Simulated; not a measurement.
Program: an electronic-structure code. Geometries: PBE0-D4/def2-TZVP. ΔE: electronic, gas phase. CBS: MP2 limit from def2 TZ/QZ plus the TZ coupled-cluster correction, frozen cores. Functionals use def2-TZVPP. One conformer a species, not always the lowest.

Reaction (ligand exchange at a B–S bond): `CBSCN` + `C[SiH2]N` → `CBN[SiH2]C` + `NCS`

```tsv
species	r2SCAN energy (Eh)
`CBSCN`	-558.79591
`C[SiH2]N`	-386.56053
`CBN[SiH2]C`	-451.34824
`NCS`	-494.01275
```

Question: Work out ΔE.

Answer: ΔE = (-451.34824) + (-494.01275) − (-558.79591) − (-386.56053) = -0.00455 Eh = -11.9 kJ/mol. CCSD(T)/CBS gives -22.0 kJ/mol.

Largest T1 diagnostic among the species: 0.013.

From PBE to PBE0 (25 % exact exchange), in def2-TZVPP and without D4, ΔE moves by −4.9 kJ/mol. In def2-TZVPP, CCSD(T) changes the Hartree–Fock value by +7.2 kJ/mol (the triples alone add +3.0 kJ/mol) and MP2 changes it by +10.7 kJ/mol.

Wall times of runs on species here: CCSD(T)/def2-TZVPP single point (4 runs), 24 s to 13 min each. They ran on 2 to 4 threads of Arm Neoverse V2 (where recorded). Some shared hosts; development build.
